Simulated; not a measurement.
An input meant for Au₂Se⁺ (charge 1, doublet; with a point charge).

```yaml
crystal:
  periodic: [false, false, false]
  atoms:
    - {symbol: Au, position_ang: [-0.079151, 1.045149, -1.460070]}
    - {symbol: Au, position_ang: [-0.807272, -1.275646, 0.975419]}
    - {symbol: Se, position_ang: [0.886424, 0.230498, 0.484651]}
basis:
  gaussian: {orbitals: cc-pVTZ-rifit, final_grid: {core_spheres: 8, valence_spheres: 7, degree: 23}, point_charges: [{charge: 2.00, position_ang: [5.123, 0.750, -0.878]}]}
total_charge: 1
magnetization: {spin_polarized: true, initial_magnetization: 1}
hamiltonian: {xc: {name: rPW86-PBE}, dispersion: d3bj}
```

```sh
$ dft run in.yaml --threads 4 --pin off --events-out ev --progress --plain --max-ram 3916MiB
```

It prints (some lines left out):

```
Functional definition: rPW86-PBE
Error: [file] the basis set cc-pVTZ-RIFIT has no functions for Au
```

In this input the basis set is misnamed or doesn't suit the job. The input was rejected before any iteration.

Run time: the run behind this (3 atoms in its input) lasted 0.15 s of wall time on 4 threads of Intel Xeon at 2.5 GHz. The host was shared, so the time is rough. The program was a development build.
